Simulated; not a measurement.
**Nudged elastic band run: CH₄Cl₂FIn**

Input file:

```yaml
crystal:
  periodic: [false, false, false]
  atoms:
    - { symbol: In, position_ang: [0.150111, -0.168043, 0.591661] }
    - { symbol: C, position_ang: [0.111616, 0.506129, 2.610395] }
    - { symbol: H, position_ang: [-0.885351, 0.328434, 3.031273] }
    - { symbol: H, position_ang: [0.866926, -0.045388, 3.185354] }
    - { symbol: H, position_ang: [0.342879, 1.578629, 2.638243] }
    - { symbol: Cl, position_ang: [1.87972, -0.023218, -0.974398] }
    - { symbol: Cl, position_ang: [-1.908424, -0.716362, -0.558955] }
    - { symbol: F, position_ang: [-0.121051, -2.526326, 0.689921] }
    - { symbol: H, position_ang: [-0.908626, -2.400755, 0.157905] }
basis:
  gaussian: { orbitals: def2-SVP }
hamiltonian:
  xc: cam_b3lyp
  dispersion: d4
neb:
  order_check: false
  images: 5
  f_tol: 0.05
  max_iterations: 60
  initial_path: linear
  final_atoms:
    - { symbol: In, position_ang: [-0.1241403, -0.76908127, -0.25911909] }
    - { symbol: C, position_ang: [0.01039558, -0.10499472, 2.54014963] }
    - { symbol: H, position_ang: [-0.99288954, 0.26799974, 2.29016321] }
    - { symbol: H, position_ang: [0.16889885, 0.02337383, 3.6196334] }
    - { symbol: H, position_ang: [0.78721054, 0.47954481, 2.0219233] }
    - { symbol: Cl, position_ang: [1.74409007, 0.41283091, -0.94559288] }
    - { symbol: Cl, position_ang: [-2.28434751, -0.00457686, -0.58410992] }
    - { symbol: F, position_ang: [0.11852766, -2.59146557, 0.36946033] }
    - { symbol: H, position_ang: [0.10005465, -1.18053086, 2.31889102] }
```

Command:

```bash
$ dft run input.yaml --threads 4 --pin off --max-ram 5120MiB --backend cpu --events-out ev --progress --plain --runs-dir out
```

Output, in part (warnings, iteration lines, the closing report on the highest movable image, with atoms numbered from 0):

```
NEB end point (image 0): max|allowed force component| = 2.644e-2 eV/Å (the criterion of neb.relax_end_points is 1.000e-2)
NEB end point (image 6): max|allowed force component| = 1.632e-2 eV/Å (the criterion of neb.relax_end_points is 1.000e-2)
NEB iter   1: max|band force component| = 1.938e1 eV/Å  barrier→ = 3.8656 eV  barrier← = 4.0162 eV  Δτ_max = 0.2000 Å  (192 SCF iters)
NEB iter   2: max|band force component| = 2.510e0 eV/Å  barrier→ = 2.4940 eV  barrier← = 2.6447 eV  Δτ_max = 0.2000 Å  (168 SCF iters)
NEB iter   3: max|band force component| = 3.425e0 eV/Å  barrier→ = 1.6792 eV  barrier← = 1.8298 eV  Δτ_max = 0.1040 Å  (158 SCF iters)
NEB iter   4: max|band force component| = 1.107e0 eV/Å  barrier→ = 1.3871 eV  barrier← = 1.5378 eV  Δτ_max = 0.1971 Å  (151 SCF iters)
NEB iter   5: max|band force component| = 1.099e0 eV/Å  barrier→ = 1.1795 eV  barrier← = 1.3301 eV  Δτ_max = 0.1934 Å  (153 SCF iters)
NEB iter   6: max|band force component| = 4.366e-1 eV/Å  barrier→ = 1.1354 eV  barrier← = 1.2860 eV  CI = image 4  Δτ_max = 0.1980 Å  (153 SCF iters)
NEB iter   7: max|band force component| = 3.131e-1 eV/Å  barrier→ = 1.1253 eV  barrier← = 1.2760 eV  CI = image 4  Δτ_max = 0.0995 Å  (151 SCF iters)
NEB iter   8: max|band force component| = 1.051e-1 eV/Å  barrier→ = 1.1089 eV  barrier← = 1.2595 eV  CI = image 4  Δτ_max = 0.0479 Å  (157 SCF iters)
NEB iter   9: max|band force component| = 7.770e-2 eV/Å  barrier→ = 1.1040 eV  barrier← = 1.2547 eV  CI = image 4  Δτ_max = 0.0616 Å  (138 SCF iters)
NEB iter  10: max|band force component| = 9.482e-2 eV/Å  barrier→ = 1.1005 eV  barrier← = 1.2512 eV  CI = image 4  Δτ_max = 0.0309 Å  (149 SCF iters)
NEB iter  11: max|band force component| = 7.161e-2 eV/Å  barrier→ = 1.0991 eV  barrier← = 1.2498 eV  CI = image 4  Δτ_max = 0.0618 Å  (132 SCF iters)
NEB iter  12: max|band force component| = 3.704e-2 eV/Å  barrier→ = 1.0963 eV  barrier← = 1.2470 eV  CI = image 4  Δτ_max = 0.0617 Å  (154 SCF iters)
NEB iter  13: max|band force component| = 6.657e-2 eV/Å  barrier→ = 1.0936 eV  barrier← = 1.2442 eV  CI = image 4  Δτ_max = 0.1249 Å  (32 SCF iters)
NEB iter  14: max|band force component| = 7.197e-2 eV/Å  barrier→ = 1.0909 eV  barrier← = 1.2416 eV  CI = image 4  Δτ_max = 0.0620 Å  (156 SCF iters)
NEB iter  15: max|band force component| = 6.495e-2 eV/Å  barrier→ = 1.0895 eV  barrier← = 1.2401 eV  CI = image 4  Δτ_max = 0.0309 Å  (153 SCF iters)
NEB iter  16: max|band force component| = 3.551e-2 eV/Å  barrier→ = 1.0889 eV  barrier← = 1.2396 eV  CI = image 4  Δτ_max = 0.0346 Å  (136 SCF iters)
NEB iter  17: max|band force component| = 5.911e-2 eV/Å  barrier→ = 1.0885 eV  barrier← = 1.2392 eV  CI = image 4  Δτ_max = 0.0619 Å  (26 SCF iters)
NEB iter  18: max|band force component| = 4.313e-2 eV/Å  barrier→ = 1.0883 eV  barrier← = 1.2390 eV  CI = image 4  Δτ_max = 0.0000 Å  (283 SCF iters)
Total energy: -34028.55343431 eV, -1250.5262733291 hartree
Atom 0 at    -0.125642    -0.411142     0.038811 Å, force    -0.004384    -0.000033     0.000828 eV/Å
Atom 1 at    -0.092211    -0.036217     2.343819 Å, force     0.008192    -0.003702    -0.001265 eV/Å
Atom 2 at    -1.141238     0.255107     2.492410 Å, force    -0.002039     0.002942    -0.000729 eV/Å
Atom 3 at     0.196061    -0.593175     3.255121 Å, force    -0.002621     0.000695     0.000150 eV/Å
Atom 4 at     0.560928     0.848299     2.332196 Å, force    -0.000328     0.000505     0.002294 eV/Å
Atom 5 at     1.625832     0.566292    -1.129177 Å, force    -0.000900     0.000032     0.000382 eV/Å
Atom 6 at    -2.253963    -0.618636    -0.863502 Å, force     0.000572    -0.000140    -0.001518 eV/Å
Atom 7 at     0.490438    -2.182421     1.070557 Å, force     0.001277     0.002758     0.003579 eV/Å
Atom 8 at     0.267594    -1.295006     1.831164 Å, force     0.000232    -0.003056    -0.003721 eV/Å
Dipole moment:    -0.023782     0.219811     0.600456 e Å
```

It converged. The band force fell under the threshold earlier too, but the program's further tests of the path sent the band on. Another band between the same ends (5 images) ends at a top of the same energy, where a vibrational analysis finds 1 clearly imaginary mode. The orbitals stay closed-shell, which can raise the energy where a bond breaks towards radicals; this wasn't checked here.

Final band (atoms are numbered from 1 in the order of the input):

```
image  path coordinate (Å)  energy (kJ/mol)  In1–C2 (Å)  F8–H9 (Å)  C2–H9 (Å)
    0                 0.00              0.0        2.13       0.96       3.94
    1                 1.09              4.6        2.12       0.95       3.69
    2                 2.17             27.9        2.14       0.93       3.34
    3                 3.26             37.3        2.15       0.94       2.44
    4                 4.34            105.0        2.34       1.19       1.41
    5                 5.13              1.1        2.77       1.89       1.11
    6                 5.93            -14.5        2.88       2.41       1.10
```

Time of the run: 3.2 min on 4 threads of Arm Neoverse V2 (shared host), peak memory 0.34 GiB.
